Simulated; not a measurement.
`CS[SiH](O)S` + `C[NH][AlH][SH]` → `CS[SiH2]S` + `C[NH][Al]([OH])[SH]`  (redistribution)

Calculated with an electronic-structure code (gas phase, PBE0-D4/def2-TZVP geometries, no zero-point term in ΔE). CCSD(T)/CBS adds triple-zeta CCSD(T) − MP2 to the extrapolated MP2 energy (def2 sets, frozen cores). DFT in def2-TZVPP. B3LYP here is the variant with VWN-RPA as its local correlation; programs differ in this. One conformer a species, not always the lowest.

| level | ΔE (kJ/mol) | difference from CCSD(T)/CBS |
| --- | --- | --- |
| PBE-D4 | -28.4 | 3.0 |
| B3LYP-D4 | -30.7 | 0.7 |
| ωB97X-V | -29.2 | 2.2 |
| PBE | -29.1 | 2.3 |
| B3LYP | -31.9 | -0.5 |
| HF/def2-TZVPP | -30.4 | 1.0 |
| MP2/def2-TZVPP | -32.8 | -1.4 |
| CCSD/def2-TZVPP | -32.3 | -0.9 |
| HF/def2-QZVPP | -30.4 | 1.0 |
| MP2/CBS(def2) | -32.8 | -1.4 |
| CCSD(T)/CBS | -31.4 | 0 |

Largest T1 diagnostic among the species: 0.011.

CCSD(T)/CBS has its own doubt, a few kJ/mol and more with outer-core shells, so smaller differences from it don't rank the levels.

Wall-clock times of runs on species here: PBE0-D4/def2-TZVP vibrational analysis (3 runs), 2.7 to 10 min each. They ran on 2 to 4 threads of AMD EPYC 7B13 or Arm Neoverse N1 (where recorded). Some shared hosts; development build.
